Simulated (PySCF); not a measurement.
F$_{4}$Sn, charge -1, doublet, geometry from GFN2-xTB (such geometries of metal compounds can be far from the true shape) (a state made from the parent by changing its charge; the spin is typed, not shown lowest) (core potentials on Sn); PySCF with M062X/def2-SV(P).

Starting point, a job that works:

PySCF was given this input:
```python
from pyscf import gto, scf, dft

mol = gto.Mole()
mol.atom = '''
    F    -1.143497   -1.783033   -0.875394
    Sn    0.000000    0.000000    0.000000
    F    -1.368901    1.837705    0.045329
    F     0.678881   -0.499713    2.131317
    F     1.833517    0.445040   -1.301253
'''
mol.basis = 'def2-sv(p)'
mol.ecp = {'Sn': 'def2-sv(p)'}
mol.charge = -1
mol.spin = 1
mol.verbose = 4
mol.build()

mf = dft.UKS(mol)
mf.xc = 'm062x'
mf.kernel()
mf.analyze()
```

It converges to -613.22950 Eh.

Edit:
```diff
 mol.ecp = {'Sn': 'def2-sv(p)'}
-mol.charge = -1
 mol.spin = 1
```

Q: Predict the outcome of the edited job.

A: The charge was left out. The program stops before any SCF cycle: `RuntimeError: Electron number 58 and spin 1 are not consistent`.

Edit:
```diff
 mf = dft.UKS(mol)
-mf.xc = 'm062x'
+mf.functional = 'm062x'
 mf.kernel()
```

Q: What happens when this is run?

A: The functional was set on a name that is no attribute, so the default LDA ran. The run ends without an error, but with the wrong result: -610.58929 Eh against -613.22950 Eh for the correct input (2.64 Eh). Signs: functional in use LDA,VWN in place of m062x; <S^2> 0.75 in place of 0.78.

Edit:
```diff
 mol.atom = '''
-    F    -1.143497   -1.783033   -0.875394
-    Sn    0.000000    0.000000    0.000000
-    F    -1.368901    1.837705    0.045329
-    F     0.678881   -0.499713    2.131317
-    F     1.833517    0.445040   -1.301253
+F    -0.17152457   -0.26745491   -0.13130903
+Sn    0.00000000    0.00000000    0.00000000
+F    -1.36890091    1.83770533    0.04532888
+F     0.67888066   -0.49971285    2.13131729
+F     1.83351739    0.44504026   -1.30125264
 '''
```

Q: Predict the outcome of the edited job.

A: Atom 1 was placed far too close to atom 2. The run ends without an error, but with the wrong result: -514.91980 Eh against -613.22950 Eh for the correct input (98.31 Eh). Signs: nuclear repulsion 529.22 Eh in place of 251.57 Eh.

Edit:
```diff
 mf.xc = 'm062x'
-mf.kernel()
-mf.analyze()
+mf.kernel
+print('E =', mf.e_tot)
```

Q: Predict the outcome of the edited job.

A: mf.kernel was named but not called. No SCF is run; the script ends without an error and prints an energy of 0.
